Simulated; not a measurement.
La V, 53 electrons, occupied as [Kr] 4d10 5s2 5p5 (the NIST ground configuration). Calculated with a radial shooting solver on a logarithmic mesh with Libxc functionals: scalar-relativistic Kohn-Sham, exchange-only B88, spin-unpolarised, spherical densities, finite nucleus; Fermi nuclear charge, rms radius 4.855 fm.

Unscreened Slater integrals over Kohn-Sham orbitals (hartree).

\begin{tabular}{lr}
integral & value \\ \hline
F0(5p,5p) & 0.52497 \\
F2(5p,5p) & 0.28561 \\
F0(5p,5s) & 0.55483 \\
G1(5p,5s) & 0.37522 \\
F0(5p,4d) & 0.64999 \\
F2(5p,4d) & 0.19422 \\
G1(5p,4d) & 0.056807 \\
G3(5p,4d) & 0.055365 \\
F0(5p,4p) & 0.65836 \\
F2(5p,4p) & 0.17699 \\
G0(5p,4p) & 0.035399 \\
G2(5p,4p) & 0.045972 \\
F0(5s,5s) & 0.59247 \\
F0(5s,4d) & 0.71977 \\
G2(5s,4d) & 0.083120 \\
F0(5s,4p) & 0.73059 \\
G1(5s,4p) & 0.056768 \\
F0(4d,4d) & 1.1759 \\
F2(4d,4d) & 0.59909 \\
F4(4d,4d) & 0.40060 \\
F0(4d,4p) & 1.2314 \\
F2(4d,4p) & 0.63178 \\
G1(4d,4p) & 0.80380 \\
G3(4d,4p) & 0.50216 \\
F0(4p,4p) & 1.2966 \\
F2(4p,4p) & 0.68114 \\
\end{tabular}

Derived for the open shells (J is the average intra-shell exchange parameter used in DFT+U). 5p: J = F2/5 = 0.05712 hartree.

Cost: the run behind this took 0.12 s of wall time on one thread of Intel Xeon Platinum 8375C. The host was shared with other jobs.
